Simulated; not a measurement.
Reaction (substitution at a C–N bond): `C=NC#N` + `BCO` → `BCOC#N` + `C=N`

Program: an electronic-structure code. Geometries: PBE0-D4/def2-TZVP. ΔE: electronic, gas phase. CCSD(T)/CBS is the MP2 limit (def2-TZVPP, def2-QZVPP) plus CCSD(T) − MP2 in def2-TZVPP, frozen cores. This one scheme is used for every species. DFT in def2-TZVPP. One conformer a species, not always the lowest. Close contacts that the SMILES don't draw, and that count in the energies: O···B 1.68 Å in `BCO`.

(1) Is it downhill or uphill in electronic energy at CCSD(T)/CBS, and by how much? (An estimate is asked.)

(2) What do these levels give: revPBE-D4, PBE0-D4, PBE0, HF/def2-SVP, CCSD(T)/def2-SVP, HF/def2-TZVPP? (An estimate is asked.)

Largest T1 diagnostic among the species: 0.016.

Answers

(1) The program gave: Uphill: ΔE = +27.4 kJ/mol.

(2) The program gave: revPBE-D4 38.2, PBE0-D4 32.4, PBE0 32.4, HF/def2-SVP -9.8, CCSD(T)/def2-SVP 29.8, HF/def2-TZVPP -11.9 kJ/mol.

From PBE to PBE0 (25 % exact exchange), in def2-TZVPP and without D4, ΔE moves by −7.6 kJ/mol. In def2-TZVPP, CCSD(T) changes the Hartree–Fock value by +40.8 kJ/mol (the triples alone add +7.1 kJ/mol) and MP2 changes it by +47.4 kJ/mol. Leaving LDA and LC-ωPBE aside and taking each functional with its dispersion term where it has one, the values, not all of them listed here, spread over 27.1 kJ/mol, from BHLYP-D4 to PBE-D4. LDA lies +13.0 kJ/mol from PBE without D4.

Wall times of runs on species here (5 to 9 atoms): CCSD(T)/def2-SVP single point (4 runs), 0.6 to 3.9 s each; LC-wPBE/def2-TZVPP single point (3 runs), 1.4 to 2.5 s each; PBE0-D4/def2-TZVP relaxation (4 runs), 8.5 to 25 s each; PBE0-D4/def2-TZVP vibrational analysis (4 runs), 11 s to 1.9 min each. They ran on 2 threads of Arm Neoverse V2 (where recorded). Some hosts were shared, and the program was a development build.
